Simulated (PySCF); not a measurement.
Cl6Ga2, singlet, at a GFN2-xTB geometry (such geometries of metal compounds can be far from the true shape); PySCF with BLYP/STO-3G.

PySCF was given this input:
```python
from pyscf import gto, scf, dft

mol = gto.M(
    atom='''
Ga    1.62364379    0.00011826    0.00217099
Ga   -1.62364379   -0.00011826   -0.00217099
Cl   -0.00012367    1.64164477    0.00306662
Cl    2.57654889   -0.00326780    1.85325519
Cl    2.58149517    0.00364351   -1.84635832
Cl    0.00012367   -1.64164477   -0.00306662
Cl   -2.58149517   -0.00364351    1.84635832
Cl   -2.57654889    0.00326780   -1.85325519
''',
    basis='sto-3g',
    verbose=4,
)

mf = dft.RKS(mol)
mf.xc = 'blyp'
mf.kernel()
```

Output, abridged:

```
PySCF version 2.14.0

[INPUT] verbose = 4
[INPUT] num. atoms = 8
[INPUT] num. electrons = 164
[INPUT] charge = 0
[INPUT] spin (= nelec alpha-beta = 2S) = 0
[INPUT] symmetry False subgroup None
[INPUT] Mole.unit = angstrom
[INPUT] Symbol           X                Y                Z      unit          X                Y                Z       unit  Magmom
[...]
nuclear repulsion = 1997.59021675278
number of shells = 46
number of NR pGTOs = 270
number of NR cGTOs = 90
basis = sto-3g
ecp = {}

******** <class 'pyscf.dft.rks.RKS'> ********
method = RKS
initial guess = minao
damping factor = 0
level_shift factor = 0
DIIS = <class 'pyscf.scf.diis.CDIIS'>
diis_start_cycle = 1
diis_space = 8
diis_damp = 0
SCF conv_tol = 1e-09
SCF conv_tol_grad = None
SCF max_cycles = 50
direct_scf = True
direct_scf_tol = 1e-13
XC library pyscf.dft.libxc version 7.1.2
    S. Lehtola, C. Steigemann, M. J. T. Oliveira, and M. A. L. Marques,  SoftwareX 7, 1–5 (2018)
XC functionals = blyp
    A. D. Becke,  Phys. Rev. A 38, 3098 (1988)
    C. Lee, W. Yang, and R. G. Parr,  Phys. Rev. B 37, 785 (1988)
    B. Miehlich, A. Savin, H. Stoll, and H. Preuss,  Chem. Phys. Lett. 157, 200 (1989)
radial grids:
    Treutler-Ahlrichs [JCP 102, 346 (1995); DOI:10.1063/1.469408] (M4) radial grids

becke partition: Becke, JCP 88, 2547 (1988); DOI:10.1063/1.454033
pruning grids: <function nwchem_prune>
grids dens level: 3
symmetrized grids: False
atomic radii adjust function: <function treutler_atomic_radii_adjust>
small_rho_cutoff = 0
Set gradient conv threshold to 3.16228e-05
Initial guess from minao.
tot grids = 155088
init E= -6530.34656486844
[...]
cycle= 1 E= -6535.32630652466  delta_E= -4.98  |g|= 0.471  |ddm|= 4.11
[...]
cycle= 2 E= -6496.00694951885  delta_E= 39.3  |g|= 8.53  |ddm|= 14.3
[...]
cycle= 3 E= -6532.66070687131  delta_E= -36.7  |g|= 3.37  |ddm|=   11

WARN: HOMO 0.0287158095141155 == LUMO 0.0295210585254447

cycle= 4 E= -6528.59612620832  delta_E= 4.06  |g|= 5.19  |ddm|= 5.05

WARN: HOMO 0.0284376535978714 == LUMO 0.0292325369247751

cycle= 5 E= -6528.66591511683  delta_E= -0.0698  |g|= 5.17  |ddm|= 0.0625
[...]
cycle= 6 E= -6527.2673273038  delta_E=  1.4  |g|= 5.42  |ddm|= 1.73
[...]
cycle= 7 E= -6529.58853704751  delta_E= -2.32  |g|=  4.9  |ddm|= 3.06
[...]
cycle= 8 E= -6531.30619709056  delta_E= -1.72  |g|= 4.09  |ddm|= 2.25
[...]
cycle= 9 E= -6531.20350982421  delta_E= 0.103  |g|= 4.13  |ddm|= 0.139
[...]
cycle= 10 E= -6534.156752205  delta_E= -2.95  |g|=  1.5  |ddm|= 8.47
[...]
[...]
cycle= 14 E= -6499.75846709999  delta_E= 21.5  |g|= 8.91  |ddm|= 5.06
[...]
cycle= 15 E= -6499.63794210963  delta_E= 0.121  |g|=  9.3  |ddm|= 6.69
[...]
cycle= 16 E= -6525.00431733827  delta_E= -25.4  |g|= 6.46  |ddm|= 5.46
[...]
cycle= 17 E= -6520.43861726859  delta_E= 4.57  |g|= 7.69  |ddm|= 3.79
[...]
cycle= 18 E= -6526.09897061347  delta_E= -5.66  |g|= 4.59  |ddm|= 4.77
[...]
cycle= 19 E= -6525.54442156649  delta_E= 0.555  |g|= 3.65  |ddm|= 10.3
[...]
cycle= 20 E= -6530.71446526558  delta_E= -5.17  |g|= 2.65  |ddm|= 11.5
[...]
cycle= 21 E= -6488.93611323814  delta_E= 41.8  |g|= 8.19  |ddm|= 12.4
[...]
cycle= 22 E= -6535.15590262807  delta_E= -46.2  |g|= 0.649  |ddm|= 11.4

WARN: HOMO 0.043087899151177 == LUMO 0.0430951596012309

cycle= 23 E= -6525.74445004755  delta_E= 9.41  |g|= 6.01  |ddm|= 9.79
[...]
cycle= 24 E= -6524.90081063356  delta_E= 0.844  |g|=  6.4  |ddm|= 0.764
[...]
cycle= 25 E= -6524.86464961707  delta_E= 0.0362  |g|=  6.4  |ddm|= 0.101
[...]
cycle= 26 E= -6519.7173129898  delta_E= 5.15  |g|= 8.26  |ddm|=  2.9
[...]
cycle= 27 E= -6513.68214991443  delta_E= 6.04  |g|= 9.57  |ddm|= 4.78

WARN: HOMO 0.0454917293772586 == LUMO 0.0461877446359735

cycle= 28 E= -6499.66366347448  delta_E=   14  |g|= 11.4  |ddm|= 7.37
[...]
cycle= 29 E= -6535.32061265171  delta_E= -35.7  |g|= 0.529  |ddm|=   10
[...]
cycle= 30 E= -6535.40106643475  delta_E= -0.0805  |g|= 0.517  |ddm|= 1.85
[...]
cycle= 31 E= -6535.43756245555  delta_E= -0.0365  |g|= 0.271  |ddm|= 2.06
[...]
cycle= 32 E= -6535.38866268722  delta_E= 0.0489  |g|= 0.57  |ddm|= 2.06
[...]
cycle= 33 E= -6535.37073506303  delta_E= 0.0179  |g|= 0.627  |ddm|= 0.17
[...]
cycle= 34 E= -6535.4621926903  delta_E= -0.0915  |g|= 0.256  |ddm|= 0.766
[...]
cycle= 35 E= -6535.47987349847  delta_E= -0.0177  |g|= 0.112  |ddm|= 0.325
[...]
cycle= 36 E= -6535.48437894777  delta_E= -0.00451  |g|= 0.00406  |ddm|= 0.265
[...]
cycle= 37 E= -6535.48438781646  delta_E= -8.87e-06  |g|= 0.00275  |ddm|= 0.026
[...]
cycle= 38 E= -6535.48439061156  delta_E= -2.8e-06  |g|= 0.000971  |ddm|= 0.01
[...]
cycle= 39 E= -6535.48439099234  delta_E= -3.81e-07  |g|= 5.33e-05  |ddm|= 0.00265
[...]
cycle= 40 E= -6535.48439099361  delta_E= -1.28e-09  |g|= 1.94e-05  |ddm|= 0.000216
[...]
cycle= 41 E= -6535.48439099377  delta_E= -1.58e-10  |g|= 3.03e-06  |ddm|= 5.64e-05
[...]
Extra cycle  E= -6535.48439099359  delta_E= 1.86e-10  |g|= 2.13e-05  |ddm|= 5.89e-05
converged SCF energy = -6535.48439099359
```
